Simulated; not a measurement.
Reaction (substitution at a C–C bond): `CCOB(F)Cl` + `[NH2][AlH][SiH2]S` → `CS[SiH2][AlH][NH2]` + `COB(F)Cl`

Gas-phase electronic energies from the program, PBE0-D4/def2-TZVP geometries. CCSD(T)/CBS is the MP2 limit (def2-TZVPP, def2-QZVPP) plus CCSD(T) − MP2 in def2-TZVPP, frozen cores. Functionals use def2-TZVPP. B3LYP here is the variant with VWN-RPA as its local correlation; programs differ in this. Each species was taken in one conformer, which may not be the lowest.

`CCOB(F)Cl`:

```xyz
11

C     0.850    0.830    0.817
C    -0.445    0.688    0.058
O    -0.267   -0.120   -1.101
B    -0.447   -1.440   -1.147
F    -0.218   -2.070   -2.285
Cl   -0.981   -2.408    0.231
H     1.631    1.240    0.175
H     1.184   -0.137    1.200
H     0.713    1.503    1.666
H    -1.226    0.258    0.691
H    -0.794    1.656   -0.306
```

`[NH2][AlH][SiH2]S`:

Z-matrix (Å, degrees):
```
Si
Al 1 2.448
S 1 2.162 2 107.2
H 1 1.493 2 115.2 3 123.3
H 1 1.490 2 113.7 3 -113.3
N 2 1.766 1 119.8 3 128.8
H 2 1.587 1 122.0 3 -48.3
H 3 1.344 1 95.3 2 46.3
H 6 1.007 2 124.9 1 1.7
H 6 1.008 2 124.9 1 -176.9
```

`CS[SiH2][AlH][NH2]`:

Cartesian coordinates in Å:
```
C -1.308 -0.413 1.560
S -0.885 -1.964 0.719
Si 1.011 -1.415 -0.134
Al 0.576 0.421 -1.696
N 0.384 2.041 -1.006
H -2.296 -0.549 1.998
H -0.596 -0.197 2.358
H -1.345 0.427 0.864
H 1.977 -1.098 0.963
H 1.478 -2.665 -0.796
H 0.312 0.262 -3.252
H 0.563 2.288 -0.046
H 0.129 2.862 -1.533
```

`COB(F)Cl`:

```xyz
8

C     1.031    0.137    0.408
O    -0.347    0.442    0.487
B    -1.301   -0.022   -0.321
F    -2.545    0.361   -0.104
Cl   -1.005   -1.121   -1.670
H     1.320   -0.408    1.307
H     1.586    1.075    0.367
H     1.261   -0.464   -0.473
```

Problem. Is it downhill or uphill in electronic energy at CCSD(T)/CBS, and by how much? (Best estimate.)

Solution. The program gave: Uphill: ΔE = +28.4 kJ/mol.

Problem. What do these levels give: B3LYP-D4, r2SCAN0-D4, BHLYP-D4, CAM-B3LYP-D4, BLYP, PBE0, r2SCANh, r2SCAN0, MP2/def2-SVP, SCS-MP2/def2-TZVPP, MP2/def2-QZVPP, HF/CBS(def2)? (Best estimate.)

Solution. The calculation gave: B3LYP-D4 24.7, r2SCAN0-D4 28.5, BHLYP-D4 27.7, CAM-B3LYP-D4 29.5, BLYP 26.3, PBE0 27.7, r2SCANh 28.4, r2SCAN0 29.3, MP2/def2-SVP 38.3, SCS-MP2/def2-TZVPP 29.3, MP2/def2-QZVPP 27.2, HF/CBS(def2) 34.6 kJ/mol.

Problem. What do rigid-rotor, harmonic-oscillator terms from PBE0-D4/def2-TZVP frequencies (298.15 K, 1 bar) make of the CCSD(T)/CBS value? (Best estimate.)

Solution. The program gave: ΔZPE = +2.8 kJ/mol, ΔH = +32.5 kJ/mol, ΔS = 16 J/(mol·K), ΔG = +27.9 kJ/mol. Modes under 50 cm⁻¹ make the entropy rough.

Largest T1 diagnostic among the species: 0.013.

At CCSD(T), def2-SVP lies +11.4 kJ/mol from the extrapolated value and def2-TZVPP +2.5 kJ/mol. Leaving LDA and LC-ωPBE aside and taking each functional with its dispersion term where it has one, the values, not all of them listed here, spread over 9.0 kJ/mol, from revPBE-D4 to CAM-B3LYP-D4. LDA lies +4.4 kJ/mol from PBE without D4.

Wall-clock times of runs on species here (8 to 13 atoms): revPBE-D4/def2-TZVPP single point (4 runs), 2.1 to 2.5 s each; LC-wPBE/def2-TZVPP single point (2 runs), 3.2 to 3.5 s each; CAM-B3LYP-D4/def2-TZVPP single point (4 runs), 3.2 to 4.8 s each; CCSD(T)/def2-SVP single point (4 runs), 3.2 to 6.5 s each; PBE0-D4/def2-TZVP relaxation (4 runs), 29 to 81 s each; CCSD(T)/def2-TZVPP single point (4 runs), 82 s to 5.1 min each. They ran on 2 to 4 threads of various AMD EPYC, Arm Neoverse and Intel Xeon processors (where recorded). Some hosts were shared, and the program was a development build.
